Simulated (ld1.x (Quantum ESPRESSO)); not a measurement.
**Building the TM potential for osmium (Os) (PW91, fully relativistic).**

Input for ld1.x (Quantum ESPRESSO) 7.5:

```
&input
   title='Os', zed=76., rel=2, dft='PW91', iswitch=3,
   config='[Xe] 4f14 5d6 6s0 6p0', rel_dist='average',
   nld=5, rlderiv=3.20, eminld=-4.0, emaxld=5.0, deld=0.02
 /
 &inputp
   pseudotype=2, tm=.true., lloc=1,
   nlcc=.false.,
   file_pseudopw='Os.UPF', file_wfcaegen='ae.wfc', file_wfcncgen='nc.wfc', file_beta='beta', file_chi='chi'
 /
3
6S  1  0   0.00   0.00  1.75  1.75  0.0
5D  3  2   6.00   0.00  2.10  2.10  0.0
6P  2  1   0.00   0.00  2.95  2.95  0.0
 &test
   configts(1)='5d6 6s0 6p0'
 /
```

Command:

```bash
ld1.x < Os.in > Os.out
```

Resulting log (shortened: banner, matrices, multipoles, cross overlaps and the repeated all-electron block are left out):

```
Program LD1 v.7.5
     --------------------------- All-electron run ----------------------------

     Os
     dirac relativistic calculation

     atomic number is 76.00
     dft =PW91   lsd =0 sic =0 latt =0  beta=0.20 tr2=1.0E-14
     Exchange-correlation= PW91
                           (   1   4   2   2   0   0   0)
     mesh =1275 r(mesh) =  98.91557 a.u. xmin = -7.00 dx = 0.01250
     1 Ry =  13.60569312 eV, c = 137.03599908

     n l j   nl                  e(Ry)          e(Ha)          e(eV)
     Spin orbit split results
     1 0 0.5 1S 1( 2.00)     -5423.7216     -2711.8608    -73793.4912
     2 0 0.5 2S 1( 2.00)      -944.9342      -472.4671    -12856.4848
     2 1 0.5 2P 1( 2.00)      -904.6651      -452.3326    -12308.5964
     2 1 1.5 2P 1( 4.00)      -792.0756      -396.0378    -10776.7372
     3 0 0.5 3S 1( 2.00)      -220.8471      -110.4235     -3004.7776
     3 1 0.5 3P 1( 2.00)      -202.8566      -101.4283     -2760.0041
     3 1 1.5 3P 1( 4.00)      -178.3043       -89.1522     -2425.9542
     4 0 0.5 4S 1( 2.00)       -47.5973       -23.7986      -647.5938
     4 1 0.5 4P 1( 2.00)       -40.0517       -20.0259      -544.9318
     4 1 1.5 4P 1( 4.00)       -34.2829       -17.1414      -466.4421
     3 2 1.5 3D 1( 4.00)      -148.2079       -74.1039     -2016.4706
     3 2 2.5 3D 1( 6.00)      -142.8906       -71.4453     -1944.1255
     5 0 0.5 5S 1( 2.00)        -7.9807        -3.9904      -108.5835
     5 1 0.5 5P 1( 2.00)        -5.6566        -2.8283       -76.9618
     5 1 1.5 5P 1( 4.00)        -4.7566        -2.3783       -64.7168
     4 2 1.5 4D 1( 4.00)       -21.9131       -10.9566      -298.1434
     4 2 2.5 4D 1( 6.00)       -20.8448       -10.4224      -283.6084
     4 3 2.5 4F 1( 6.00)        -5.1915        -2.5958       -70.6341
     4 3 3.5 4F 1( 8.00)        -4.9852        -2.4926       -67.8275
     5 2 1.5 5D 1( 2.40)        -1.7409        -0.8704       -23.6858
     5 2 2.5 5D 1( 3.60)        -1.6567        -0.8284       -22.5407
     6 0 0.5 6S 1( 0.00)        -1.5345        -0.7673       -20.8783
     6 1 0.5 6P 1( 0.00)        -1.0862        -0.5431       -14.7789
     6 1 1.5 6P 1( 0.00)        -0.9932        -0.4966       -13.5136
     Averaged results
     1 0     1S 1( 2.00)     -5423.7216     -2711.8608    -73793.4912
     2 0     2S 1( 2.00)      -944.9342      -472.4671    -12856.4848
     2 1     2P 1( 6.00)      -829.6054      -414.8027    -11287.3569
     3 0     3S 1( 2.00)      -220.8471      -110.4235     -3004.7776
     3 1     3P 1( 6.00)      -186.4884       -93.2442     -2537.3042
     4 0     4S 1( 2.00)       -47.5973       -23.7986      -647.5938
     4 1     4P 1( 6.00)       -36.2058       -18.1029      -492.6053
     3 2     3D 1(10.00)      -145.0175       -72.5087     -1973.0635
     5 0     5S 1( 2.00)        -7.9807        -3.9904      -108.5835
     5 1     5P 1( 6.00)        -5.0566        -2.5283       -68.7984
     4 2     4D 1(10.00)       -21.2722       -10.6361      -289.4224
     4 3     4F 1(14.00)        -5.0736        -2.5368       -69.0304
     5 2     5D 1( 6.00)        -1.6904        -0.8452       -22.9987
     6 0     6S 1( 0.00)        -1.5345        -0.7673       -20.8783
     6 1     6P 1( 0.00)        -1.0242        -0.5121       -13.9353

     final scf error:  1.0E-15 reached in  30 iterations

     Etot =  -34565.016458 Ry,  -17282.508229 Ha, -470281.006725 eV

     Ekin =   39248.769944 Ry,   19624.384972 Ha,  534006.719313 eV
     Encl =  -86526.346437 Ry,  -43263.173219 Ha,-1177250.916681 eV
     Eh   =   13396.864143 Ry,    6698.432071 Ha,  182273.622339 eV
     Exc  =    -684.304108 Ry,    -342.152054 Ha,   -9310.431696 eV

     normalization and overlap integrals

     s(1S/1S) =  1.000000  <r> =   0.0177  <r2> =    0.0004  r(max) =   0.0110
     s(2S/2S) =  1.000000  <r> =   0.0742  <r2> =    0.0066  r(max) =   0.0636
     s(2P/2P) =  1.000000  <r> =   0.0613  <r2> =    0.0047  r(max) =   0.0477
     s(2P/2P) =  1.000000  <r> =   0.0695  <r2> =    0.0059  r(max) =   0.0540
     s(3S/3S) =  1.000000  <r> =   0.1933  <r2> =    0.0429  r(max) =   0.1794
     s(3P/3P) =  1.000000  <r> =   0.1835  <r2> =    0.0393  r(max) =   0.1685
     s(3P/3P) =  1.000000  <r> =   0.1986  <r2> =    0.0458  r(max) =   0.1816
     s(4S/4S) =  1.000000  <r> =   0.4317  <r2> =    0.2106  r(max) =   0.4042
     s(4P/4P) =  1.000000  <r> =   0.4357  <r2> =    0.2162  r(max) =   0.4042
     s(4P/4P) =  1.000000  <r> =   0.4693  <r2> =    0.2505  r(max) =   0.4357
     s(3D/3D) =  1.000000  <r> =   0.1734  <r2> =    0.0353  r(max) =   0.1432
     s(3D/3D) =  1.000000  <r> =   0.1781  <r2> =    0.0371  r(max) =   0.1469
     s(5S/5S) =  1.000000  <r> =   1.0070  <r2> =    1.1388  r(max) =   0.9110
     s(5P/5P) =  1.000000  <r> =   1.0995  <r2> =    1.3679  r(max) =   0.9697
     s(5P/5P) =  1.000000  <r> =   1.1992  <r2> =    1.6284  r(max) =   1.0584
     s(4D/4D) =  1.000000  <r> =   0.4824  <r2> =    0.2696  r(max) =   0.4303
     s(4D/4D) =  1.000000  <r> =   0.4938  <r2> =    0.2823  r(max) =   0.4412
     s(4F/4F) =  1.000000  <r> =   0.5525  <r2> =    0.3765  r(max) =   0.4042
     s(4F/4F) =  1.000000  <r> =   0.5606  <r2> =    0.3881  r(max) =   0.4093
     s(5D/5D) =  1.000000  <r> =   1.6665  <r2> =    3.2565  r(max) =   1.3255
     s(5D/5D) =  1.000000  <r> =   1.7227  <r2> =    3.4821  r(max) =   1.3590
     s(6S/6S) =  1.000000  <r> =   2.6350  <r2> =    7.7926  r(max) =   2.3263
     s(6P/6P) =  1.000000  <r> =   3.1575  <r2> =   11.1999  r(max) =   2.7367
     s(6P/6P) =  1.000000  <r> =   3.4037  <r2> =   12.9700  r(max) =   2.9870

     ------------------------ End of All-electron run ------------------------

     --------------------- Generating NC pseudopotential ---------------------

      Generating local pot.: lloc=1, j= 0.50, matching radius rcloc =   2.9500

      Generating local pot.: lloc=1, j= 1.50, matching radius rcloc =   2.9500

     Fully relativistic calculation: |psi|^2

     Wfc 6S LC norm =  0.99992422 SC norm =  0.00007402 missing  0.00000176

     Wfc 5D LC norm =  0.99981978 SC norm =  0.00018017 missing  0.00000005

     Wfc 5D LC norm =  0.99983126 SC norm =  0.00016799 missing  0.00000074

      Wfc   6S  rcut= 1.767  Using Troullier-Martins method

      Wfc   5D  rcut= 2.105  Using Troullier-Martins method

      Wfc   5D  rcut= 2.105  Using Troullier-Martins method

     ------------------- End of pseudopotential generation -------------------

     Computing logarithmic derivative in   3.19963
     Computing logarithmic derivative in   3.19963
     Computing the partial wave expansion
     R is outside the sphere for l=    0 j= 0.50
       no projector for channel:   1
       no projector for channel:   1
     R is outside the sphere for l=    2 j= 1.50
     R is outside the sphere for l=    2 j= 2.50

     ---------------------- Testing the pseudopotential ----------------------

     Os
     dirac relativistic calculation

     atomic number is 76.00   valence charge is  8.00
     dft =PW91   lsd =0 sic =0 latt =0  beta=0.20 tr2=1.0E-14
     mesh =1275 r(mesh) =  98.91557 xmin = -7.00 dx = 0.01250

     n l  j  nl             e AE (Ry)       e PS (Ry)    De AE-PS (Ry)
     3 2 1.5 5D   1( 2.40)       -1.74087       -1.74087       -0.00000
     3 2 2.5 5D   1( 3.60)       -1.65671       -1.65672        0.00001
     1 0 0.5 6S   1( 0.00)       -1.53452       -1.53452       -0.00001
     2 1 0.5 6P   1( 0.00)       -1.08623       -1.02099       -0.06524  !
     2 1 1.5 6P   1( 0.00)       -0.99323       -1.02099        0.02776  !

     eps = 2.9E-16  iter =  9

     Etot =  -34565.016458 Ry,  -17282.508229 Ha, -470281.006725 eV
     Etotps =   -27.864447 Ry,     -13.932224 Ha,    -379.115118 eV

     Ekin =      25.275856 Ry,      12.637928 Ha,     343.895535 eV
     Encl =     -39.525856 Ry,     -19.762928 Ha,    -537.776673 eV
     Ehrt =      19.124511 Ry,       9.562255 Ha,     260.202222 eV
     Ecxc =      -4.792965 Ry,      -2.396483 Ha,     -65.211614 eV
     Epseu=     -27.945992 Ry,     -13.972996 Ha,    -380.224588 eV

     ---------------------- End of pseudopotential test ----------------------
```

Generation and configuration tests took about 4.3 s on one core of a shared server CPU.
